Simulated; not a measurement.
Numerical settings for neutral darmstadtium, [Rn] 5f14 6d9 7s1. All-electron calculation, Dirac Kohn-Sham, LDA (Slater exchange, Perdew-Wang correlation), spin-unpolarised, spherical densities, finite nucleus; open shells fill j = l - 1/2 first; Fermi nuclear charge, rms radius 6.05 fm (estimated from 0.836 A^(1/3) + 0.57 fm). Program: a radial shooting solver on a logarithmic mesh with Libxc functionals. The defaults (mesh step 0.008 in ln r, mesh end at 40 bohr or more with all orbitals vanishing there, Anderson mixing 0.5 over 9 steps, residual threshold near 1e-9 with the energy settled to 1e-9 hartree or 1e-11 of itself, here a cap of 97 iterations) give E = -45040.322 hartree and 6d5/2 at -5.046 eV in 15 iterations. Run on one thread of a shared host, so times are rough (Arm Neoverse V1): 0.23 s of CPU time, 0.23 s wall, 15 iterations on 2440 mesh points. Changes against that run (0 stands for a change within the tolerance of the run):

mesh step in ln r 0.05: iterations 15; converged yes; E (mhartree) +1.16; e(6d5/2) (meV) -0.0334; CPU (s) 0.05
mesh step in ln r 0.005: iterations 15; converged yes; E (mhartree) 0; e(6d5/2) (meV) 0; CPU (s) 0.35
mesh step in ln r 0.02: iterations 15; converged yes; E (mhartree) +0.0057; e(6d5/2) (meV) 0; CPU (s) 0.1
mesh end (bohr) 8: iterations 15; converged yes; E (mhartree) +1.3; e(6d5/2) (meV) +76.2; CPU (s) 0.21
mesh end (bohr) 3: iterations 14; converged level above zero; E (mhartree) +2.41e+03; e(6d5/2) (meV) +1.88e+04; CPU (s) 0.17
residual threshold 0.01: iterations 8; converged yes; E (mhartree) +0.042; e(6d5/2) (meV) +63.1; CPU (s) 0.16
residual threshold 1e-13: iterations 23; converged yes; E (mhartree) 0; e(6d5/2) (meV) 0; CPU (s) 0.28
mixing 1.5: iterations 16; converged yes; E (mhartree) 0; e(6d5/2) (meV) 0; CPU (s) 0.24
linear mixing, mixing 0.2: iterations 89; converged yes; E (mhartree) 0; e(6d5/2) (meV) 0; CPU (s) 0.91
linear mixing, mixing 1: iterations 97; converged no; E (mhartree) +3.61e+05; e(6d5/2) (meV) -1.01e+06; CPU (s) 5.7
mixing history 3: iterations 20; converged yes; E (mhartree) 0; e(6d5/2) (meV) 0; CPU (s) 0.27
iteration cap 5: iterations 5; converged no; E (mhartree) +0.701; e(6d5/2) (meV) -286; CPU (s) 0.1

Settled on a wrong energy, with an occupied level pushed above zero by the early mesh end: mesh end (bohr) 3 (+2.41 hartree). Apart from these: settings that end as converged yet miss the energy by more than 1 mhartree: mesh step in ln r 0.05 (+0.00116 hartree); mesh end (bohr) 8 (+0.0013 hartree). A mesh that ends early acts as a hard wall.
